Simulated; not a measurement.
Results of a calculation; reference values are marked as such.
Exchange energies: the exact (Fock) value of the Kohn-Sham orbitals and density-functional approximations, as 100 (|E| - |E exact|)/|E exact|, negative where the magnitude is too small. Species: Ru3+ [Kr] 4d5; K+ [Ar]; Ag [Kr] 4d10 5s1; Ga+ [Ar] 3d10 4s2. Code: a radial shooting solver on a logarithmic mesh with Libxc functionals. Model: non-relativistic Kohn-Sham, LDA (Slater exchange, Perdew-Wang correlation), spin-polarised, spherical densities, point nucleus. Every spin shell is full or empty, so the densities are truly spherical. Functionals are evaluated on that one density, not self-consistently.

functional,Ru3+,K+,Ag,Ga+
exact (hartree),-128.267,-32.4977,-143.783,-73.1079
LDA,-5.16,-7.49,-4.91,-5.62
B88,+0.01,-0.02,+0.08,+0.36
PBEsol,-2.40,-3.33,-2.26,-2.38
PW91,-0.04,-0.12,+0.05,+0.31
PW86,-0.15,+0.40,-0.10,+0.44
OPTX,+1.07,+0.12,+1.22,+1.01
WC,-0.94,-1.48,-0.82,-0.75
SOGGA,-2.42,-3.37,-2.27,-2.40
B86b,-0.02,+0.05,+0.06,+0.38
APBE,+0.31,+0.54,+0.38,+0.77
TPSS,-0.25,+0.16,-0.21,+0.24
revTPSS,-0.91,-0.54,-0.86,-0.50
SCAN,+0.19,+0.30,+0.22,+0.44
MVS,+0.04,-0.17,+0.10,+0.18

Time and hardware: 4 timed runs behind this took 0.09 to 0.16 s of wall time each, on one thread (processor not recorded).
